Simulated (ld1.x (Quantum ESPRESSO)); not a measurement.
# Building the RRKJ potential for Np (Z = 93) (LDA (PZ), fully relativistic).

```
Element                 : neptunium (Np)
Generator               : ld1.x (Quantum ESPRESSO) 7.5
Type                    : norm-conserving RRKJ (Kleinman–Bylander form)
Functional              : LDA (PZ)
Relativity              : fully relativistic
Frozen core             : [Xe] 4f14 5d10 6s2
Valence charge          : 13
Reference configuration : 5f4 6p6 6d1 7s1.75 7p0 (charge +0.25)
Partial waves           : 7s (bound): rc 3.55 bohr; 6p (bound): rc 2.70 bohr; 5f (bound): rc 1.55 bohr; 6d (bound): rc 4.20 bohr
Local potential         : the d channel
Core correction         : none
rho0                    : 0.02
```

Open shells are filled in proportion to 2j + 1 (rel_dist='average').

All-electron outer shells of the reference configuration (LDA (PZ), scalar-relativistic, ld1.x):

| shell | level (eV) | outermost node (bohr) | outermost maximum (bohr) |
| --- | --- | --- | --- |
| 5d | -106.13 | 0.42 | 0.78 |
| 6s | -51.64 | 0.76 | 1.31 |
| 6p | -25.58 | 0.87 | 1.58 |
| 5f | -5.86 | 0.43 | 1.02 |
| 7s | -5.73 | 1.71 | 3.34 |
| 6d | -3.76 | 1.05 | 2.35 |
| 7p | -2.22 | 2.16 | 4.73 |

Problem. Does the generator finish with these settings?

Solution. No. ld1.x (Quantum ESPRESSO) 7.5 stopped with "compute_chi: n is too large": near the origin the numerical χ = (ε − T − V_loc)φ did not join its small-r series within 0.05 bohr.

Time and hardware: the run behind this lasted 0.19 s of wall time on one thread (processor not recorded).
